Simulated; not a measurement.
The polonium ion Po10+, 74 electrons, occupied as [Kr] 4d10 4f14 5s2 5p(1/2: 1, 3/2: 4) 5d(3/2: 4, 5/2: 3) (not the ground configuration).

All-electron calculation, Dirac Kohn-Sham, PBE, spin-unpolarised, spherical densities, finite nucleus; Fermi nuclear charge, rms radius 5.5628 fm. Program: a radial shooting solver on a logarithmic mesh with Libxc functionals.

Energy parts (eV):
total: -604319.35
kinetic: 709150.89
electron-nucleus: -1521855.80
Hartree: 219296.37
exchange-correlation: -10910.81

Orbitals (lengths in bohr, moments of r in powers of bohr; r(90%) holds 90 % of the orbital's charge):
| orbital | occ. | eigenvalue (eV) | <1/r> | <r^2> | r(90%) | <r> | small-component weight |
|---|---|---|---|---|---|---|---|
| 1s1/2 | 2 | -93205.16 | 105.1 | 0.0003357 | 0.0285 | 0.01554 | 1.03e-01 |
| 2s1/2 | 2 | -16945.33 | 26.12 | 0.005019 | 0.102 | 0.06468 | 2.39e-02 |
| 2p1/2 | 2 | -16303.56 | 26.08 | 0.003516 | 0.0887 | 0.05291 | 2.40e-02 |
| 2p3/2 | 4 | -13847.18 | 20.52 | 0.004694 | 0.101 | 0.06208 | 2.10e-02 |
| 3s1/2 | 2 | -4237.683 | 9.570 | 0.03248 | 0.248 | 0.1681 | 8.09e-03 |
| 3p1/2 | 2 | -3945.383 | 9.484 | 0.02943 | 0.239 | 0.1587 | 8.04e-03 |
| 3p3/2 | 4 | -3393.371 | 8.027 | 0.03572 | 0.262 | 0.1753 | 7.15e-03 |
| 3d3/2 | 4 | -2912.943 | 7.928 | 0.02714 | 0.236 | 0.1521 | 7.04e-03 |
| 3d5/2 | 6 | -2796.332 | 7.609 | 0.02884 | 0.243 | 0.1571 | 6.81e-03 |
| 4s1/2 | 2 | -1111.448 | 4.077 | 0.1544 | 0.530 | 0.3697 | 2.82e-03 |
| 4p1/2 | 2 | -983.3250 | 3.969 | 0.1560 | 0.537 | 0.3701 | 2.72e-03 |
| 4p3/2 | 4 | -846.1363 | 3.466 | 0.1861 | 0.586 | 0.4047 | 2.38e-03 |
| 4d3/2 | 4 | -637.2924 | 3.275 | 0.1912 | 0.605 | 0.4070 | 2.18e-03 |
| 4d5/2 | 6 | -611.6364 | 3.164 | 0.2014 | 0.621 | 0.4179 | 2.09e-03 |
| 4f5/2 | 6 | -339.8577 | 2.850 | 0.2123 | 0.666 | 0.4230 | 1.75e-03 |
| 4f7/2 | 8 | -333.8129 | 2.808 | 0.2180 | 0.675 | 0.4288 | 1.71e-03 |
| 5s1/2 | 2 | -328.6983 | 1.758 | 0.7037 | 1.12 | 0.7939 | 8.29e-04 |
| 5p1/2 | 1 | -282.2700 | 1.652 | 0.7795 | 1.19 | 0.8340 | 7.51e-04 |
| 5p3/2 | 4 | -252.7561 | 1.480 | 0.9211 | 1.29 | 0.9072 | 6.53e-04 |
| 5d3/2 | 4 | -183.7051 | 1.277 | 1.194 | 1.49 | 1.029 | 5.07e-04 |
| 5d5/2 | 3 | -179.2129 | 1.243 | 1.249 | 1.52 | 1.053 | 4.88e-04 |

The highest occupied level is 5d5/2 at -179.21 eV. Summed over all electrons, <r^2> = 21.33 bohr^2, which gives a Langevin (diamagnetic) susceptibility term of -16.9 x 10^-6 cm^3/mol.

The calculation behind this took 0.31 s (wall time) on one thread (processor not recorded).
